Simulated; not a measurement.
C₄H₆Br₂N₂Ni⁺, that is NiBr2(CNMe)2 with one electron fewer. Charge 1, multiplicity 2. Geometry PBE-D4/def2-SVP, that of the neutral triplet; atoms count from 1.

```xyz
15

Ni    1.379    0.834   -0.273
Br    1.712    1.407   -2.513
Br    2.646    1.227    1.650
C     1.180   -1.018   -0.306
N     1.138   -2.196   -0.345
C     1.137   -3.604   -0.404
H     2.142   -3.997   -0.150
H     0.868   -3.947   -1.423
H     0.403   -4.019    0.317
C    -0.289    1.557    0.131
N    -1.310    2.093    0.381
C    -2.507    2.775    0.674
H    -2.290    3.831    0.934
H    -3.023    2.299    1.532
H    -3.186    2.759   -0.204
```

The charge 1 doublet is spin-contaminated (final ⟨S²⟩ up to 1.26, 0.75 for a pure state). At PBE0-D4/def2-TZVP a quartet of charge 1 lies 0.17 eV below the doublet at the same geometry.

(1) Estimate the Mulliken populations from the PBE0/def2-TZVP orbitals of the program.

(2) Where does the spin sit?

(3) And the Mayer bond orders between bonded heavy atoms (over 0.3)?

Answers

(1) 
```
atom  charge (e)  spin (α − β)  d electrons
 Ni1        0.35          1.44         8.36
 Br2       -0.06         -0.29            –
 Br3       -0.06         -0.30            –
  C4       -0.06          0.10            –
  N5        0.12         -0.02            –
  C6       -0.28          0.00            –
  H7        0.20          0.00            –
  H8        0.20          0.00            –
  H9        0.20          0.00            –
 C10       -0.06          0.10            –
 N11        0.12         -0.02            –
 C12       -0.28          0.00            –
 H13        0.20          0.00            –
 H14        0.20          0.00            –
 H15        0.20          0.00            –
```
Mulliken values and Mayer orders depend strongly on the basis.

(2) Summed by element: Ni 1.44, Br -0.59, C 0.20, N -0.04, H 0.00, of 1 unpaired in all. Largest on single atoms: Ni1 1.44, Br3 -0.30, Br2 -0.29.

(3) Ni1–Br2 0.95 (2.34 Å); Ni1–Br3 0.95 (2.34 Å); Ni1–C4 0.71 (1.86 Å); Ni1–C10 0.71 (1.86 Å); C4–N5 2.47 (1.18 Å); N5–C6 0.91 (1.41 Å); C10–N11 2.47 (1.18 Å); N11–C12 0.91 (1.41 Å). Values over 0.3 also appear between atoms too far apart for a bond (Br2–Br3 0.33 at 4.27 Å); they arise where an orbital or an unpaired electron spreads over both atoms.
